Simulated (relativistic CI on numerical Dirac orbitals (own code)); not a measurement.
Electric-dipole transitions in Rg¹⁰⁷⁺

Computed by Dirac-Coulomb-Breit CI, orbitals from a KLI potential per configuration, model QED (radiative potential, 1s self-energy scaled to tabulated hydrogen-like ionisation energies up to Z = 110 and extrapolated), unscaled Slater integrals (own radial code, finite nucleus).

Configuration list (outside the closed core 1s2): 2s², 2s2p, 2p², 2p3s, 2p3p, 2s3s, 2s3p, 2s3d, 2s4s, 2s4p, 2s4d, 2s4f, 2s5s, 2s5p, 3s², 2s5d, 2s5f, 2s5g, 3s3p, 3p². Levels of other configurations are missing.

```csv
λ vac (Å),Lower,Upper,A (s⁻¹),E lower (eV),E upper (eV)
0.3651,2s2p ³P°1 [3],2s3d ³D2 [22],9.88e+15,336.9,34291.5
0.5232,2s2p ³P°2 [5],2s3d ³D3 [25],8.73e+15,11273.6,34970.7
0.5264,2s2p ¹P°1 [6],2s3d ¹D2 [26],7.83e+15,11440.9,34996.3
1.0787,2s2p ³P°2 [5],2p² ³P2 [9],8.55e+14,11273.6,22767.2
1.0837,2s² ¹S0 [1],2s2p ¹P°1 [6],1.11e+15,0.0,11440.9
1.0872,2s2p ³P°1 [3],2p² ¹D2 [8],8.30e+14,336.9,11741.0
1.4519,2s3p ³P°2 [19],2s4d ³D3 [39],9.31e+14,34242.5,42782.2
1.4581,2s3d ³D1 [21],2s4f ³F°2 [42],1.70e+15,34291.2,42794.3
1.4585,2s3d ³D2 [22],2s4f ³F°3 [41],1.88e+15,34291.5,42792.1
1.5583,2s3d ³D3 [25],2s4f ³F°4 [43],1.87e+15,34970.7,42927.2
1.5628,2s3d ¹D2 [26],2s4f ¹F°3 [44],1.77e+15,34996.3,42929.9
3.1353,2s4d ³D2 [38],2s5f ³F°3 [59],3.32e+14,42492.1,46446.6
3.3204,2s4d ³D3 [39],2s5f ³F°4 [61],3.51e+14,42782.2,46516.2
3.3277,2s4d ¹D2 [40],2s5f ¹F°3 [64],3.35e+14,42791.9,46517.7
3.3286,2s4f ³F°3 [41],2s5g ³G4 [62],5.77e+14,42792.1,46516.8
3.3299,2s4f ³F°2 [42],2s5g ³G3 [63],5.49e+14,42794.3,46517.6
3.4152,2s4f ³F°4 [43],2s5g ³G5 [65],5.77e+14,42927.2,46557.6
3.4172,2s4f ¹F°3 [44],2s5g ¹G4 [66],5.61e+14,42929.9,46558.2
3.6484,2s3s ³S1 [11],2s3p ³P°2 [19],1.39e+14,30844.2,34242.5
8.8822,2s4s ³S1 [27],2s4p ³P°2 [35],3.34e+13,41076.5,42472.3
```

Terms are leading LS components. Brackets give the number of a level in order of energy, since labels repeat. The list gives strong lines, with weight on those to low levels, without lines whose two gauges differ by over a factor of 2.5, among the lowest 66 of 76 levels, so that lines to higher ones, which can be the strongest, are missing. Levels whose partners in the same complex of configurations lie outside the list can be far off, and so can their lines. Rates are taken at the computed energies, electric ones in the length gauge.

At this charge energies of transitions that change n are usually good to better than 1 %, and those within a shell (Δn = 0) to a few per cent.

LS names give the leading component of a level, which can be under half, so a name can repeat, a term be missing and a line seem to break the LS rules.

Cost: the run behind this needed 1.2 s (wall time) on one thread (processor not recorded).
